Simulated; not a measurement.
Input:

Input:
```yaml
crystal:
  periodic: [false, false, false]
  atoms:
    - {symbol: Li, position_ang: [-1.09905452, -0.98031635, -0.42148302]}
    - {symbol: O, position_ang: [0.35055651, 0.32100927, 0.03179574]}
    - {symbol: H, position_ang: [0.49271153, 0.37287484, 1.01008312]}
basis:
  gaussian:
    orbitals: def2-SVPD
magnetization: {spin_polarized: true, initial_magnetization: 2}
correlation: {method: ccsd_t, electrons: outside_noble_gas}
output: {forces: true}
```

### Question
Predict the final energy.

### Answer
-82.94477 Eh (CCSD(T)/def2-SVPD, unrestricted reference). This is triplet LiOH, an excited state; the molecule's ground state is a closed-shell singlet. The basis has 43 functions.
